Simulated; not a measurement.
Input (RI-MP2/def2-QZVPPD):
A basis named .json is the Basis Set Exchange file of that set.

Input:
```yaml
crystal:
  periodic: [false, false, false]
  atoms:
    - {symbol: Br, position_ang: [-0.00000000, -0.00000000, -0.04054719]}
    - {symbol: H, position_ang: [0.00000000, 0.00000000, 1.41915152]}
basis:
  gaussian:
    orbitals: def2-QZVPPD.json
    fitting: {mean_field: def2-universal-jkfit, correlation: def2-QZVPPD-RIFIT.json}
total_charge: 1
magnetization: {spin_polarized: true, initial_magnetization: 1}
correlation: {method: mp2, electrons: outside_noble_gas}
```

End of the output:

```
integrals: 0.05 GiB planned
284 factors; integrals over basis functions are off by at most 2.4e0 eV
379 factors; integrals over basis functions are off by at most 1.3e1 eV
mean field: 0.25 GiB planned
mean field evaluation 1: about -70005.1243 eV, gradient 1.1e1 eV
mean field evaluation 2: about -70005.5523 eV, gradient 6.0e0 eV
mean field evaluation 4: about -70005.6235 eV, gradient 3.9e-1 eV
mean field evaluation 8: about -70004.7849 eV, gradient 1.0e1 eV
mean field -70005.62496455 eV, -2572.6592659303 hartree, gradient 1.6e-6 eV, S^2 0.760772; 2 other end points of the search recorded, 0 dependent functions left out
14 core orbitals not correlated
reference -70005.62496455 eV, -2572.6592659303 hartree; 4, 3 occupied and 113, 114 virtual orbitals, 379 factors
second order -4.15361626 eV of doubles, -0.00000000 eV of singles
Total energy: -70009.77858081 eV, -2572.8119085123 hartree
```
